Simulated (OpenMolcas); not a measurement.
## OpenMolcas run: Pa4+

Pa4+ with 6 ligands (water) in octahedral coordination (Th) at 2.26 Å. Ligand basis ANO-RCC-VDZP.

Input:

```
&GATEWAY
Coord
19

Pa 0.0 0.0 0.0
O 2.260000 0.000000 0.000000
H 2.836978 0.779741 0.000000
H 2.836978 -0.779741 0.000000
O 0.000000 2.260000 0.000000
H 0.000000 2.836978 0.779741
H 0.000000 2.836978 -0.779741
O -2.260000 0.000000 0.000000
H -2.836978 0.779741 0.000000
H -2.836978 -0.779741 0.000000
O 0.000000 -2.260000 0.000000
H 0.000000 -2.836978 0.779741
H 0.000000 -2.836978 -0.779741
O 0.000000 0.000000 2.260000
H 0.779741 0.000000 2.836978
H -0.779741 0.000000 2.836978
O 0.000000 0.000000 -2.260000
H 0.779741 0.000000 -2.836978
H -0.779741 0.000000 -2.836978
Basis=Pa.ANO-RCC-VDZP,H.ANO-RCC-VDZP,O.ANO-RCC-VDZP
Group=XYZ
NoMove
AngMom=0.0 0.0 0.0
AMFI
RICD
&SEWARD
&RASSCF
FileOrb=start.orb
Symmetry=2
Spin=2
nActEl=1 0 0
Inactive=36 37
Ras2=0 7
CIRoot=7 7 1
SDav=7
CIMx=300
Iter=150 100
PrWF=0.3
OrbListing=Nothing
MaxOrb=0
LevShft=1.0
>>> COPY $Project.JobIph JOB001
&RASSI
NrOfJobIphs=1 7
1 2 3 4 5 6 7
IphNames
JOB001
EJob
SpinOrbit
DIPRint=1.0
SOCoupling=1000.0
Subsets=2
Property=9
'ANGMOM' 1 'ANGMOM' 2 'ANGMOM' 3 'MLTPL  1' 1 'MLTPL  1' 2 'MLTPL  1' 3
'AMFI' 1 'AMFI' 2 'AMFI' 3
SOProperty=3
'ANGMOM' 1 'ANGMOM' 2 'ANGMOM' 3
```

Launched by
```bash
OMP_NUM_THREADS=1 MOLCAS_MEM=2457 MOLCAS_PROJECT=a pymolcas a.inp > a.log  # once for each step of the input, in one work folder
```

A driver script runs the steps one by one and writes start.orb anew before each from the orbitals found so far.

Output, cut to the results:

```
--- SEWARD ---
Basis set label: PA.ANO-RCC...8S7P5D3F1G.

      Electronic valence basis set:
      ------------------
      Associated Effective Charge  91.000000 au
      Associated Actual Charge     91.000000 au
      Nuclear Model: Point charge

      Shell  nPrim  nBasis  Cartesian Spherical Contaminant
         s      27       8        X
         p      24       7        X
         d      18       5                 X
         f      14       3                 X
         g       6       1                 X
                  Relativistic Douglas-Kroll-Hess integrals:
                    - DKH order of Hamiltonian: 2
                    - DKH order of Properties : 0
                  Atomic mean-field integrals
--- RASSCF ---
Wave function specifications:
      -----------------------------

      Number of closed shell electrons         146
      Number of electrons in active shells       1
      Max number of holes in RAS1 space          0
      Max nr of electrons in RAS3 space          0
      Number of inactive orbitals               73
      Number of active orbitals                  7
      Number of secondary orbitals             148
      Spin quantum number                      0.5
      State symmetry                             2
Orbital specifications:
      -----------------------

      Symmetry species                           1   2
                                                ag  au
      Frozen orbitals                            0   0
      Inactive orbitals                         36  37
      Active orbitals                            0   7
      RAS1 orbitals                              0   0
      RAS2 orbitals                              0   7
      RAS3 orbitals                              0   0
      Secondary orbitals                        78  70
      Deleted orbitals                           0   0
      Number of basis functions                114 114
      Number of CSFs                             7
      Number of root(s) required                 7
      Iter CI   SX   CI       RASSCF       Energy    max ROT     max BLB   max BLB  Level Ln srch  Step   QN
          iter iter root      energy       change     param      element    value   shift minimum  type update
 Nr of preliminary CI iterations:   1
      Total energies have been shifted. Add               -27000.00 au
        1   1   11    0  -632.58459157    0.00E+00  -8.01E-02   32  50 1  2.32E-01*  0.53   0.00    SX    NO
        2   1   10    0  -632.92151348   -3.37E-01*  3.11E-02   32  50 1  1.12E-01*  0.72   0.00    SX    NO
        3   1   10    0  -632.97832531   -5.68E-02*  1.57E-02   33  48 1  5.14E-02*  0.76   0.00    SX    NO
        4   1   10    0  -632.99304508   -1.47E-02*  9.33E-03   33  41 2  2.68E-02*  0.78   0.00    SX    NO
        5   1    9    0  -632.99768903   -4.64E-03*  1.19E-02   33  41 2  1.66E-02*  0.79   2.38    LS   YES
        6   1    9    0  -633.00005369   -2.36E-03*  2.18E-03   33  48 1 -5.29E-03*  0.80   1.09    QN   YES
        7   1    8    0  -633.00029546   -2.42E-04*  1.90E-03   32  50 1 -3.86E-03*  0.79   1.89    LS   YES
        8   1    8    0  -633.00036334   -6.79E-05*  1.06E-03   32  50 1 -2.63E-03*  0.79   1.01    QN   YES
        9   1    8    0  -633.00039573   -3.24E-05*  5.21E-04   33  48 1 -8.75E-04*  0.79   1.49    LS   YES
       10   1    7    0  -633.00039966   -3.92E-06* -2.65E-04   31  64 1  6.68E-04*  0.79   1.00    QN   YES
       11   1    7    0  -633.00040280   -3.14E-06* -1.55E-04   34  46 1 -2.69E-04*  0.79   1.58    LS   YES
       12   1    7    0  -633.00040327   -4.68E-07* -5.58E-05   22  57 2  1.69E-04*  0.79   0.96    QN   YES
       13   1    6    0  -633.00040346   -1.92E-07* -3.91E-05   33  41 2 -7.57E-05   0.79   1.70    LS   YES
       14   1    6    0  -633.00040350   -3.94E-08*  2.43E-05   19  49 1  5.23E-05   0.79   1.01    QN   YES
       15   1    5    0  -633.00040352   -2.67E-08* -2.17E-05   34  46 1 -2.91E-05   0.79   1.49    QN   YES
       16   1    5    0  -633.00040353   -8.01E-09  -8.89E-06   35  47 1 -1.06E-05   0.79   1.23    QN   YES
      Convergence after 16 iterations
       17   1    5    0  -633.00040353   -1.07E-09  -8.89E-06   20  50 1 -4.84E-06   0.79   1.23    QN   YES
      Natural orbitals and occupation numbers for root  1
      sym 2:   0.000000   1.000000   0.000000  -0.000000  -0.000000  -0.000000   0.000000
      Natural orbitals and occupation numbers for root  2
...
--- RASSI ---
SPIN-FREE ENERGIES:
  (Shifted by EMIN (a.u.) =     -27633.0158924906)

 SF State       Relative EMIN(au)   Rel lowest level(eV)    D:o, cm**(-1)

     1             0.0000000000        0.0000000000              0.0000
     2             0.0073850749        0.2009581252           1620.8366
     3             0.0073850749        0.2009581252           1620.8366
     4             0.0073850749        0.2009581252           1620.8366
     5             0.0287558272        0.7824859205           6311.1746
     6             0.0287558272        0.7824859205           6311.1746
     7             0.0287558272        0.7824859205           6311.1746
     Dipole printing threshold changed to   1.00000000E+00
Eigenvalues of complex Hamiltonian:
   -----------------------------------
  (Shifted by EMIN (a.u.) =     -27633.0158924906)

 SO State       Relative EMIN(au)   Rel lowest level(eV)    D:o, cm**(-1)

     1            -0.0116095684        0.0000000000              0.0000
     2            -0.0116095684        0.0000000000              0.0000
     3             0.0014784957        0.3561443668           2872.4980
     4             0.0014784957        0.3561443668           2872.4980
     5             0.0014784956        0.3561443654           2872.4980
     6             0.0014784956        0.3561443654           2872.4980
     7             0.0151902739        0.7292608603           5881.8855
     8             0.0151902739        0.7292608603           5881.8855
     9             0.0316213998        1.1763745740           9488.1008
    10             0.0316213998        1.1763745734           9488.1008
    11             0.0316213998        1.1763745740           9488.1008
    12             0.0316213998        1.1763745734           9488.1008
    13             0.0386422099        1.3674205488          11028.9905
    14             0.0386422099        1.3674205488          11028.9905
...
```

Spin-orbit levels above the lowest (labels of O, taken over from Oh, the nearest higher group):

| E (cm-1) | Degeneracy | Label | 2S+1 | J | |mJ| (%) | g |
| --- | --- | --- | --- | --- | --- | --- |
| 0.0 | 2 | Γ7 | 2 | 2.61 | 3/2 (82) | 1.13 1.13 1.13 |
| 2872 | 4 | Γ8 | 2 | 2.68 | 1/2 (45) |  |
| 5882 | 2 | Γ7 | 2 | 3.57 | 5/2 (74) | 3.06 3.06 3.06 |
| 9488 | 4 | Γ8 | 2 | 3.34 | 3/2 (34) |  |
| 11029 | 2 | Γ6 | 2 | 3.41 | 1/2 (58) | 2.41 2.41 2.41 |

No measured value stands beside these numbers; the geometry was imposed, not optimised, and the real ion may take another.

The RASSCF and RASSI steps took 44 s on 1 thread of Arm Neoverse V1, with other jobs on the host; the integral step is not counted.
